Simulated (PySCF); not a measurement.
C$_{4}$H$_{12}$O$_{4}$Ti (SMILES C[O][Ti]([O]C)([O]C)[O]C), singlet, at a GFN2-xTB geometry (such geometries of metal compounds can be far from the true shape).

Input for PySCF:
```python
from pyscf import gto, scf

mol = gto.M(
    atom='''
Ti    0.19602624   -0.03307698    0.08517431
O    -1.51939867    0.14731289    0.35357079
C    -1.98994423    0.64490125    1.57025692
H    -1.59867019    1.66230384    1.74866106
H    -3.08982221    0.68845792    1.54398018
H    -1.68060457   -0.00915351    2.40409188
O     0.33180974   -0.84766475   -1.42954178
C    -0.42435284   -0.66480244   -2.58306497
H     0.01990371    0.11992038   -3.21776086
H    -0.44832220   -1.60085573   -3.16140320
H    -1.46054878   -0.38028409   -2.32597764
O     0.88996103   -0.95604241    1.37931825
C     0.88730172   -2.34777466    1.38082381
H     1.41376826   -2.74208824    0.49486502
H     1.39712590   -2.71598517    2.28409083
H    -0.14871883   -2.73233309    1.38303900
O     0.89298050    1.55622209    0.11421783
C     0.65260328    2.51505484   -0.86437782
H    -0.40364078    2.48363879   -1.19361958
H     0.86303675    3.51669816   -0.45871038
H     1.30744687    2.35447787   -1.73743967
''',
    basis='pc-1',
    verbose=5,
)

mf = scf.RHF(mol)
mf = mf.density_fit(auxbasis='def2-universal-jkfit')
mf.kernel()
```

Problem. Give the number of basis functions at the level PySCF with DF-HF/pc-1.

Solution. 203

Problem. Predict the nuclear repulsion energy from DF-HF/pc-1.

Solution. 746.6402 Eh

Problem. Give the Mulliken (on the basis functions themselves) charges in atom order at the level DF-HF/pc-1.

Solution. Ti1 2.27, O2 -0.98, C3 0.12, H4 0.09, H5 0.11, H6 0.09, O7 -0.98, C8 0.13, H9 0.09, H10 0.10, H11 0.10, O12 -0.96, C13 0.12, H14 0.10, H15 0.11, H16 0.08, O17 -0.97, C18 0.12, H19 0.08, H20 0.11, H21 0.09

Problem. What HOMO-LUMO gap does DF-HF/pc-1 give?

Solution. 15.32 eV

Problem. Give the total energy at the level DF-HF/pc-1.

Solution. -1306.2443 Eh
